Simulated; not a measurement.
Ideal-gas functions of `Cl[SiH2][O][GeH3]` at 400 K and 1 bar, from a frequency run at PBE0-D4/def2-TZVP.

Molar mass 157.19 g/mol, point group C1 (symmetry number 1), electronic degeneracy 1, moments of inertia 88.08, 427.192, 499.139 u Å². Harmonic wavenumbers (cm⁻¹, unscaled): 32, 54, 81, 277, 495, 558, 624, 644, 657, 736, 844, 870, 873, 907, 970, 1060, 2165, 2182, 2192, 2241, 2266.

Use S(trans) = R[1.5 ln M + 2.5 ln T − 1.1517]; rotational temperatures θ = 24.2544 K / I; S(rot) = R[ln(√π/σ · √(T³/θAθBθC)) + 1.5]; for each mode x = 1.438777 ν̃/T, S = R[x/(eˣ − 1) − ln(1 − e⁻ˣ)] and H = RT x/(eˣ − 1); 1 cm⁻¹ = 0.0119627 kJ/mol; R = 8.31446 J/(mol·K).

Problem. By hand: the entropy, in J/(mol·K).

Solution. Translation 178.0. Rotation: θ = 0.2754, 0.0568, 0.0486 K, giving 121.8. Vibration, mode by mode: 26.29, 21.95, 18.60, 8.68, 4.54, 3.79, 3.14, 2.97, 2.86, 2.29, 1.68, 1.56, 1.55, 1.40, 1.17, 0.90, 0.03, 0.03, 0.03, 0.02, 0.02, in all 103.5. Electronic 0.0. Sum 403.3 J/(mol·K).

Problem. By hand: H − E and G − E in kJ/mol, counted from the electronic energy.

Solution. Zero-point energy ½ × 20728 × 0.0119627 = 124.0; thermal vibration 19.0; translation, rotation and pV give 4 RT = 13.3. H − E = 156.3 kJ/mol, and G − E = 156.3 − 400 × 403.3/1000 = -5.0 kJ/mol.

Vibration gives 26 % of the entropy, 66.8 J/(mol·K) of it from the modes under 150 cm⁻¹: soft modes count most, and the harmonic formula is weakest for them. The sum counts one conformer and one mirror image; others add a mixing term.

Wall times of runs on this molecule (9 atoms): PBE0-D4/def2-TZVP relaxation, 5.7 min; PBE0-D4/def2-TZVP vibrational analysis, 7.6 min. They ran on 2 threads (processor not recorded). The program was a development build.
